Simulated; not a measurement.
Values are calculated unless marked as measured or tabulated.
Charge is removed step by step from the 7s1/2 level of the einsteinium ion Es+, starting from [Rn] 5f11 7s1. Level of theory: Dirac Kohn-Sham, PBE, spin-unpolarised, spherical densities, finite nucleus; open shells are shared between the two j in proportion to 2j + 1; Fermi nuclear charge, rms radius 5.85 fm (estimated from 0.836 A^(1/3) + 0.57 fm) (a radial shooting solver on a logarithmic mesh with Libxc functionals).

removed (e),E - E(0) (eV),eigenvalue (eV),E minus straight line (eV)
0,0.000,-9.454,0.000
0.125,1.227,-10.185,-0.331
0.25,2.547,-10.927,-0.570
0.375,3.960,-11.680,-0.716
0.5,5.467,-12.445,-0.766
0.625,7.071,-13.220,-0.721
0.75,8.772,-14.002,-0.578
0.875,10.572,-14.784,-0.337
1,12.467,-15.540,0.000

Removing the whole electron costs 12.467 eV by Delta-SCF, against 9.454 eV from minus the eigenvalue at the starting occupation. Slater's transition state (half an electron removed) gives 12.445 eV. Integrating minus the eigenvalue over the occupation (Janak's theorem) gives 12.467 eV. The mean slope of the eigenvalue, de/dn, is 6.09 eV per electron. Ionisation energy of Es+ in the NIST Atomic Spectra Database: 12.2 eV (semi-empirical).

Beside tabulated values, note that spin-unpolarised runs miss the spin-polarisation part of the exchange energy of open shells.

Time and hardware: 9 timed runs behind this took 0.22 to 0.23 s of wall time each (median 0.22 s), on one thread (processor not recorded).
